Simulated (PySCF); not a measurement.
Several molecules and their computed UV-vis stick spectra, shuffled. Method used: TDDFT CAM-B3LYP/def2-SVPD, vertical, gas phase, core orbitals frozen in the response (PySCF 2.14.0, density-fitted response routines). Geometries: GFN2-xTB; one conformer of each isolated species. Triplets are in the Tamm–Dancoff approximation.

A. `[SiH3]c1cpccp1`
B. `C#Cc1noc(CO)n1`
C. `C(c1sccc1NC)=O`
D. `FC(F)C#P`
E. `Cc1cpccn1`

Lowest singlet levels (six at most, fewer where fewer were computed) with oscillator strengths:

1. 309 nm (f 0.200); 292 nm (f 0.001); 239 nm (f 0.171); 238 nm (f 0.001); 218 nm (f 0.000); 216 nm (f 0.024); T1 2.61 eV
2. 218 nm (f 0.000); 208 nm (f 0.124); 205 nm (f 0.004); 192 nm (f 0.000); 183 nm (f 0.142); 177 nm (f 0.001); T1 3.90 eV
3. 291 nm (f 0.010); 254 nm (f 0.027); 251 nm (f 0.000); 233 nm (f 0.008); 226 nm (f 0.065); 197 nm (f 0.000); T1 3.49 eV
4. 289 nm (f 0.027); 284 nm (f 0.183); 276 nm (f 0.022); 270 nm (f 0.002); 249 nm (f 0.001); 243 nm (f 0.000); T1 2.45 eV
5. 298 nm (f 0.000); 272 nm (f 0.000); 270 nm (f 0.000); 179 nm (f 0.019); 175 nm (f 0.055); 163 nm (f 0.748); T1 3.20 eV

Question: Which spectrum belongs to which structure?

Answer: 1 = C, 2 = B, 3 = E, 4 = A, 5 = D.
- A: S1 at 4.29 eV, HOMO→LUMO+1 (70%), HOMO-3→LUMO (28%); Löwdin shares by element: HOMO phosphorus 50%, carbon 24% or more (atoms not listed hold the other 27%); LUMO phosphorus 57%, carbon 21% or more (atoms not listed hold the other 22%); HOMO -8.10 and LUMO -1.40 eV; point group Cs, 1 of its 6 listed states under f = 0.0005.
- B: S1 at 5.70 eV, HOMO-2→LUMO (78%), HOMO-2→LUMO+1 (10%); Löwdin shares by element: HOMO carbon 53% or more, nitrogen 23% or more (atoms not listed hold the other 25%); LUMO carbon 31% or more, nitrogen 25% or more, oxygen 13% or more (atoms not listed hold the other 31%); HOMO -9.44 and LUMO -0.52 eV.
- C: S1 at 4.02 eV, HOMO→LUMO (98%); Löwdin shares by element: HOMO carbon 27% or more, nitrogen 24%, sulfur 18% (atoms not listed hold the other 31%); LUMO carbon 46% or more, oxygen 14% (atoms not listed hold the other 40%); HOMO -7.18 and LUMO -0.55 eV.
- D: S1 at 4.15 eV, HOMO→LUMO (76%), HOMO-1→LUMO+1 (23%); Löwdin shares by element: HOMO carbon 54%, phosphorus 41%; LUMO phosphorus 52%, carbon 40%; HOMO -9.81 and LUMO -1.05 eV; point group Cs, 3 of its 6 listed states under f = 0.0005.
- E: S1 at 4.26 eV, HOMO→LUMO (98%); Löwdin shares by element: HOMO nitrogen 41%, carbon 19% or more, phosphorus 16% (atoms not listed hold the other 24%); LUMO phosphorus 40%, carbon 30% or more, nitrogen 15% (atoms not listed hold the other 15%); HOMO -8.73 and LUMO -0.87 eV; point group Cs, 2 of its 6 listed states under f = 0.0005.
A and D have S1 within 0.14 eV of each other; their strongest listed levels stand at 4.37 eV (f 0.183) and 7.62 eV (f 0.748).
C and D have S1 within 0.14 eV of each other; their strongest listed levels stand at 4.02 eV (f 0.200) and 7.62 eV (f 0.748).
A and E have S1 within 0.03 eV of each other; their strongest listed levels stand at 4.37 eV (f 0.183) and 5.49 eV (f 0.065).
D and E have S1 within 0.11 eV of each other; their strongest listed levels stand at 7.62 eV (f 0.748) and 5.49 eV (f 0.065).

Time and hardware: 5 timed runs behind this (TDDFT CAM-B3LYP/def2-SVPD; inputs of 6 to 16 atoms) took 9.4 to 81 s of wall time each (median 44 s), on one thread of various Arm Neoverse and Intel Xeon processors (where recorded). Some hosts were shared with other jobs, which can slow a run.
